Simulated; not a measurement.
Values are calculated unless marked as measured or tabulated.
Cu, 29 electrons, occupied as [Ar] 3d10 4s1 (the NIST ground configuration).

Code: a radial shooting solver on a logarithmic mesh with Libxc functionals. Model: scalar-relativistic Kohn-Sham, PBE, spin-unpolarised, spherical densities, finite nucleus; Fermi nuclear charge, rms radius 3.8823 fm.

Energy parts (hartree):
part                       energy
total                 -1654.84183
kinetic                1679.44268
electron-nucleus      -3984.62586
Hartree                 717.87478
exchange-correlation    -67.53343

Orbitals (lengths in bohr, moments of r in powers of bohr):
1s: occ. 2; eigenvalue (hartree) -325.2714; <1/r> 29.16
2s: occ. 2; eigenvalue (hartree) -39.04494; <1/r> 6.328
2p: occ. 6; eigenvalue (hartree) -33.69832; <1/r> 6.210
3s: occ. 2; eigenvalue (hartree) -4.21526; <1/r> 1.997
3p: occ. 6; eigenvalue (hartree) -2.65125; <1/r> 1.842
3d: occ. 10; eigenvalue (hartree) -0.18518; <1/r> 1.368
4s: occ. 1; eigenvalue (hartree) -0.16942; <1/r> 0.4447

The highest occupied level is 4s at -4.610 eV. For comparison, the ionisation energy in NIST's Atomic Spectra Database is 7.726 eV (measured). In exact Kohn-Sham theory the highest level is minus the ionisation energy, but local and semilocal functionals leave it too shallow, through self-interaction and a potential that decays too fast; potentials with the right tail come closer. The density falls to 0.001 e/bohr^3 at r = 4.10 bohr. Summed over all electrons, <r^2> = 31.59 bohr^2, which gives a Langevin (diamagnetic) susceptibility term of -25 x 10^-6 cm^3/mol.

Beside tabulated values, note that spin-unpolarised runs miss the spin-polarisation part of the exchange energy of open shells.

The run behind this took 0.13 s (wall time) on one thread (processor not recorded).
